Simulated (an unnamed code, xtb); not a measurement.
Final energies of C2H7ClSi (drawn as [SiH3]CCCl), multiplicity 1 in kcal/mol relative to the start "positions of Si1 and C2 exchanged", each level at its own relaxed geometry (xtb for GFN2-xTB, else the unnamed code in def2-TZVP; the unnamed code runs restricted). A star marks a level that ends at another structure (bonds, symmetry or shape) than PBE0. An optimiser finds the nearest stationary point, so a lower structure may exist.

The structure taken as zero, at PBE0/def2-TZVP:

```xyz
11

Si     0.0764    -0.6012    -0.4798
C     -1.5828     0.0647     0.0511
C      1.4871     0.2863     0.4077
Cl     1.4441     2.0384     0.0495
H     -2.3892    -0.4425    -0.4835
H     -1.7403    -0.0842     1.1220
H     -1.6515     1.1338    -0.1600
H      0.2774    -0.4379    -1.9437
H      0.1970    -2.0492    -0.1426
H      1.4206     0.1770     1.4911
H      2.4613    -0.0851     0.0881
```
Charge 0, spin multiplicity 1.

Some of these ends are very flat (a mode under 20 cm⁻¹), so their symmetry is not resolved and earns no star.

```tsv
start	ends at PBE0 as	GFN2-xTB	PBE	PBE0
positions of Si1 and C2 exchanged	C[SiH2]CCl (C1)	0.0	0.0	0.0
H10 moved onto Si1	separated C2H3Cl + H4Si (closest contact H···H 3.4 Å), C=CCl.[SiH4] (C1)	16.7*	38.0	41.3
all coordinates scaled by 0.85	same bonds (C1)	-5.9	9.2	9.2
```

* H10 moved onto Si1, GFN2-xTB: complex of C2H3Cl + H4Si (closest contact H···H 2.8 Å), C=CCl.[SiH4] (C1); against PBE0: another conformation or arrangement.

H10 moved onto Si1 at PBE0: Distances between the pieces and their soft modes are only loosely converged.
